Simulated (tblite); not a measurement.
Species: C3H9NOSi2.
SMILES with atom numbers: `[CH2:1]=[N:2][Si@H:3]1[CH2:4][CH2:5][SiH2:6][O:7]1` (hydrogens: H8, H9 on C1; H10 on Si3; H11, H12 on C4; H13, H14 on C5; H15, H16 on Si6)

Structure used (GFN2-xTB), in Å, numbered top down from 1:
```xyz
16
C3H9NOSi2 angstrom
C      3.1765   -0.6491    0.5432
N      2.0214   -0.2047    0.6862
Si     0.6819   -0.0894   -0.3891
C     -0.7793   -1.0211    0.3970
C     -2.0094   -0.1158    0.2454
Si    -1.3999    1.6914    0.2678
O      0.1290    1.4446   -0.2594
H      3.8555   -0.6477    1.3921
H      3.5781   -1.0534   -0.3906
H      0.8769   -0.3269   -1.8191
H     -0.9670   -2.0055   -0.0308
H     -0.5706   -1.1737    1.4575
H     -2.4814   -0.3172   -0.7193
H     -2.7567   -0.3455    1.0051
H     -2.0328    2.5443   -0.7313
H     -1.3299    2.2787    1.6015
```

Computed values, GFN2-xTB/tblite, gas phase, harmonic and unscaled. The method is semi-empirical: single wavenumbers can be off by several per cent or more. Modes of hydrogen on silicon can be 10 to 20 % off. One conformer, not necessarily the lowest.

Harmonic wavenumbers (cm⁻¹): 66.4, 77.4, 133.0, 189.5, 203.0, 276.1, 365.2, 397.8, 474.7, 480.5, 579.7, 610.9, 641.5, 676.0, 690.1, 699.0, 765.2, 775.3, 787.1, 820.2, 828.0, 942.9, 1002.6, 1044.3, 1061.4, 1136.9, 1147.2, 1259.8, 1276.7, 1450.6, 1477.7, 1494.6, 1772.3, 2258.0, 2285.1, 2302.4, 2871.6, 2952.9, 2970.9, 2976.5, 2983.2, 2993.3.

A = 3935, B = 1209, C = 1034 MHz; mass 131.022 u (most abundant isotopes); point group C1, symmetry number 1.

Problem. Zero-point energy?

Solution. ½Σν̃ = 25099 cm⁻¹ = 71.76 kcal/mol.

Problem. What is S at 200 K and 1 bar for an ideal gas of classical rigid rotors and harmonic oscillators?

Solution. Translation 38.57, rotation 27.38, vibration 15.19: S = 81.1 cal/(mol K).

Problem. And Cp and H(200 K) − H(0)?

Solution. Cp = 26.33 cal/(mol K), of which vibrations give 18.38 (their classical limit is 42 R = 83.5); H(200 K) − H(0) = 3.32 kcal/mol without the zero-point energy, 1.73 from vibrations.

Problem. Which modes carry the vibrational entropy at 200 K?

Solution. 66.4 cm⁻¹: 3.47; 77.4 cm⁻¹: 3.18; 133.0 cm⁻¹: 2.15; 189.5 cm⁻¹: 1.52; 203.0 cm⁻¹: 1.40; 276.1 cm⁻¹: 0.92 cal/(mol K); the other 36 give 2.55 together.

Problem. Blend soft modes into free rotors: weight 1/[1 + (100 cm⁻¹/ν̃)⁴] for the oscillator and the rest for a rotor with moment μB/(μ + B), μ = h/(8π²ν), B = 10⁻⁴⁴ kg m². What vibrational entropy results?

Solution. 14.40 cal/(mol K) in place of 15.19, which changes −T·S at 200 K by +0.16 kcal/mol.

Problem. How do the functions run with temperature in this model?

Solution. 
| T (K) | S (cal/(mol K)) | Cp (cal/(mol K)) | H − H(0) (kcal/mol) | G − H(0) (kcal/mol) | ln q(vib) |
| --- | --- | --- | --- | --- | --- |
| 150 | 74.3 | 21.2 | 2.13 | -9.02 | 2.22 |
| 250 | 87.6 | 31.5 | 4.77 | -17.13 | 4.39 |
| 298.15 | 93.5 | 36.3 | 6.40 | -21.49 | 5.48 |
| 400 | 105.5 | 45.0 | 10.56 | -31.63 | 7.83 |
| 600 | 126.2 | 57.4 | 20.89 | -54.86 | 12.43 |
| 900 | 151.9 | 68.8 | 39.96 | -96.71 | 18.87 |

q(vib) and H(0) count from the zero-point level.

Problem. What must be added to the electronic energy to get the Gibbs energy at 200 K and 1 bar?

Solution. ZPE + [H(200 K) − H(0)] − T·S = 71.76 + 3.32 − 16.23 = 58.85 kcal/mol.

Hindered rotation and anharmonicity are outside this model. Other conformers, if any are populated, would add a mixing term that is left out. The structure is chiral; the term R ln 2 for an equal mix with its mirror image is left out.

Time: 0.98 s wall. Hardware: an Arm Neoverse N1 with one thread, no GPU, shared host. The figure is for the frequency step alone.
